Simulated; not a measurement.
Removal energies from the lawrencium ion Lr7+, [Rn] 5f10, by Delta-SCF beside the eigenvalue of the level emptied. Calculated with a radial shooting solver on a logarithmic mesh with Libxc functionals: scalar-relativistic Kohn-Sham, LDA (Slater exchange, Perdew-Wang correlation), spin-polarised, spherical densities, finite nucleus; Fermi nuclear charge, rms radius of each element as measured or else 0.836 A^(1/3) + 0.57 fm. Open shells are filled with parallel spins first.

| removed from | final configuration | Delta-SCF (eV) | -eigenvalue (eV) |
|---|---|---|---|
| 5f | [Rn] 5f9 | 124.47 | 113.78 |
| 6p | [Hg] 5f10 6p5 | 128.38 | 120.56 |
| 6s | [Xe] 4f14 5d10 5f10 6s1 6p6 | 176.98 | 167.97 |
| 5d | [Xe] 4f14 5d9 5f10 6s2 6p6 | 276.76 | 264.85 |

Time and hardware: 5 timed runs behind this took 0.34 s of wall time each, on one thread (processor not recorded).
